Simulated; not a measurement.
The numbers below are computed, except where a source is named.
All-electron atom: Ag+ in [Kr] 4d10 (the NIST ground configuration). Level of theory: non-relativistic Kohn-Sham, r2SCAN, spin-polarised, spherical densities, point nucleus; meta-GGA in the generalised Kohn-Sham scheme; relativity is left out, which matters for an element this heavy (a radial shooting solver on a logarithmic mesh with Libxc functionals).

Local quantities along the radius. ELF = 1/(1 + alpha^2) is the electron localisation function; alpha = (tau - tau_W)/tau_unif compares the Pauli kinetic energy density with that of the uniform gas (summed over spins); 4 pi r^2 rho is in e/bohr; s = |grad rho|/(2 (3 pi^2)^(1/3) rho^(4/3)) is the reduced gradient; r v_xc is r times the local exchange-correlation potential of spin up (hartree bohr, multiplicative part alone).

r (bohr)    ELF    alpha  4 pi r^2 rho       s   r v_xc
0.001597  1.000  0.02019         2.009  0.3824  -0.1059
0.00183   1.000  0.02080         2.580  0.3851  -0.1161
0.00208   1.000  0.02146         3.255  0.3881  -0.1269
0.002383  1.000  0.02230         4.152  0.3917  -0.1398
0.00273   0.999  0.02330         5.276  0.3960  -0.1542
0.003128  0.999  0.02451         6.671  0.4008  -0.1704
0.003555  0.999  0.02587         8.278  0.4061  -0.1873
0.004072  0.999  0.02763         10.35  0.4126  -0.2072
0.004666  0.999  0.02979         12.85  0.4201  -0.2292
0.005303  0.999  0.03231         15.64  0.4283  -0.2519
0.006075  0.999  0.03566         19.09  0.4383  -0.2782
0.00696   0.998  0.03992         23.07  0.4500  -0.3068
0.007911  0.998  0.04507         27.27  0.4628  -0.3357
0.009063  0.997  0.05223         32.14  0.4787  -0.3685
0.01038   0.996  0.06182         37.31  0.4971  -0.4032
0.0119    0.994  0.07496         42.57  0.5186  -0.4397
0.01352   0.992  0.09212         47.34  0.5420  -0.4755
0.01549   0.986   0.1180         51.88  0.5704  -0.5149
0.01775   0.976   0.1562         55.52  0.6025  -0.5558
0.02017   0.958   0.2096         57.79  0.6355  -0.5957
0.02311   0.920   0.2955         58.74  0.6715  -0.6373
0.02648   0.845   0.4277         58.16  0.7037  -0.6673
0.03009   0.728   0.6120         56.45  0.7224  -0.6601
0.03448   0.562   0.8820         53.98  0.7160  -0.6029
0.0395    0.411    1.197         51.75  0.6661  -0.5704
0.04525   0.325    1.443         50.82  0.5667  -0.6154
0.05143   0.314    1.479         51.96  0.4486  -0.7018
0.05892   0.375    1.292         55.68  0.3407  -0.7090
0.06751   0.496    1.007         61.54  0.2854  -0.8409
0.07673   0.622   0.7791         67.73  0.2850  -0.9495
0.0879    0.717   0.6278         73.04  0.3241   -1.023
0.1007    0.754   0.5714         75.01  0.3867   -1.062
0.1145    0.731   0.6067         72.80  0.4537   -1.085
0.1311    0.633   0.7613         66.64  0.5151   -1.075
0.1502    0.470    1.061         58.90  0.5321  -0.9920
0.1721    0.337    1.401         52.87  0.4637  -0.9939
0.1956    0.317    1.469         51.12  0.3367  -0.9402
0.2241    0.418    1.181         53.72  0.2326   -1.144
0.2568    0.588   0.8364         58.30  0.2249   -1.339
0.2919    0.713   0.6340         60.57  0.2866   -1.438
0.3344    0.770   0.5471         57.49  0.3946   -1.432
0.3831    0.749   0.5786         48.30  0.5329   -1.412
0.4354    0.628   0.7704         36.61  0.6782   -1.299
0.4988    0.362    1.329         25.17  0.7770  -0.9665
0.5715    0.181    2.130         18.18  0.6418  -0.9557
0.6547    0.218    1.895         16.31  0.3276  -0.8421
0.7442    0.456    1.091         17.48  0.1989   -1.256
0.8526    0.693   0.6663         18.92  0.2550   -1.403
0.9768    0.768   0.5504         18.55  0.3718   -1.420
1.11      0.758   0.5655         16.27  0.4921   -1.397
1.272     0.694   0.6639         12.67  0.6291   -1.354
1.457     0.583   0.8459         8.930  0.7808   -1.235
1.656     0.448    1.109         5.968  0.9444   -1.072
1.897     0.304    1.513         3.644   1.154  -0.8907
2.174     0.187    2.083         2.096   1.425  -0.7527
2.491     0.105    2.912         1.132   1.805  -0.6115
2.831     0.056    4.110        0.5916   2.333  -0.5313
3.243     0.025    6.266        0.2706   3.203  -0.4404
3.715     0.009    10.35        0.1099   4.622  -0.3476
4.223     0.003    18.16       0.04128   6.857  -0.2628
4.838     0.001    36.87       0.01241   11.04  -0.1804

On this mesh the ELF has minima near r = 0.051, 0.20, 0.57 bohr, which separate the shells, and maxima near 0.10 (0.75), 0.33 (0.77), 0.98 (0.77).

Time and hardware: the calculation behind this took 0.22 s of wall time on one thread of Arm Neoverse N1. The host was shared, so the time is rough.
